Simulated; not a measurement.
`[F][Ga]([Cl])[Br]` + `O=C/C=C\O` → `[F][Ga-]1([Cl])[O]C=CC=[O+]1` + HBr  (ligand exchange at a Ga–Br bond)

Isolated molecules relaxed with PBE0-D4/def2-TZVP; ΔE leaves out vibrations. CCSD(T)/CBS adds triple-zeta CCSD(T) − MP2 to the extrapolated MP2 energy (def2 sets, frozen cores). DFT in def2-TZVPP. HSE06 is defined as in plane-wave codes. For Br, Ga outer-core shells are correlated without core-valence functions, which leaves a few kJ/mol of doubt a bond. Scalar relativity is left out up to krypton. One conformer a species, not always the lowest.

```json
{"level": "HSE06", "ΔE (kJ/mol)": "-32.7"}
{"level": "SCS-MP2/def2-QZVPP", "ΔE (kJ/mol)": "-50.8"}
```

Question: What does CCSD(T)/CBS give? (An estimate is asked.)

Answer: Computed: -50.3 kJ/mol. The listed levels differ from it by 17.6, -0.5 kJ/mol.

Largest T1 diagnostic among the species: 0.018.

At CCSD(T), def2-SVP lies −12.0 kJ/mol from the extrapolated value and def2-TZVPP −6.4 kJ/mol. In def2-TZVPP, CCSD(T) changes the Hartree–Fock value by +8.9 kJ/mol (the triples alone add +1.8 kJ/mol) and MP2 changes it by +15.3 kJ/mol. The D4 term adds −12.1 kJ/mol with B3LYP and −6.9 kJ/mol with PBE0; it sums over pairs of atoms, weighted by their polarisabilities, and B3LYP, whose exchange is more repulsive, gets the larger term.

B3LYP here is the variant with VWN-RPA as its local correlation; programs differ in this.

CCSD(T)/CBS has its own doubt, a few kJ/mol and more with outer-core shells, so smaller differences from it don't rank the levels.

Wall times of runs on species here (2 to 11 atoms): PBE0-D4/def2-TZVPP single point (4 runs), 0.5 to 9.5 s each on 2 threads, plus one NVIDIA H100 GPU for one of the runs; PBE0-D4/def2-TZVP vibrational analysis (4 runs), 3.5 s to 4.3 min each on 2 threads, plus one NVIDIA H100 GPU for one of the runs. The processor was AMD EPYC 7R13 (where recorded). Some hosts and some GPUs were shared, so the times are rough. The program was a development build.
